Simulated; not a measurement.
Two isomers of C2H8OSSi: A = `CO[SiH](C)S`, B = `CSC(O)[SiH3]`.

Computed with an electronic-structure code on PBE0-D4/def2-TZVP structures; ΔE is electronic, products minus reactants. CCSD(T)/CBS is the MP2 limit (def2-TZVPP, def2-QZVPP) plus CCSD(T) − MP2 in def2-TZVPP, frozen cores. Functionals use def2-TZVPP. Each species was taken in one conformer, which may not be the lowest.

**Question.** Which is lower in electronic energy at CCSD(T)/CBS, and by how much? (An estimate is asked.)

**Answer.** The program gave: A, by 272.7 kJ/mol.

**Question.** Give E(B) − E(A) in kJ/mol with CCSD/def2-TZVPP, MP2/def2-TZVPP, HF/def2-TZVPP, ωB97M-V, r2SCAN-D4, PBE-D4, B2PLYP. (Best estimate.)

**Answer.** Computed: CCSD/def2-TZVPP 277.6, MP2/def2-TZVPP 277.9, HF/def2-TZVPP 293.5, ωB97M-V 273.2, r2SCAN-D4 275.2, PBE-D4 255.4, B2PLYP 276.0. None reverses the order clearly.

Largest T1 diagnostic: 0.012.

From PBE to PBE0 (25 % exact exchange), in def2-TZVPP and without D4, E(B) − E(A) moves by +10.8 kJ/mol. In def2-TZVPP, CCSD(T) changes the Hartree–Fock value by −20.5 kJ/mol (the triples alone add −4.6 kJ/mol) and MP2 changes it by −15.6 kJ/mol.

Wall-clock times of runs on species here: CCSD(T)/def2-TZVPP single point (2 runs), 15 s to 3.7 min each. They ran on 2 to 4 threads of AMD EPYC 7R13 or Arm Neoverse V2, plus one NVIDIA H100 GPU for one of the runs. Shared hosts and GPUs; development build.
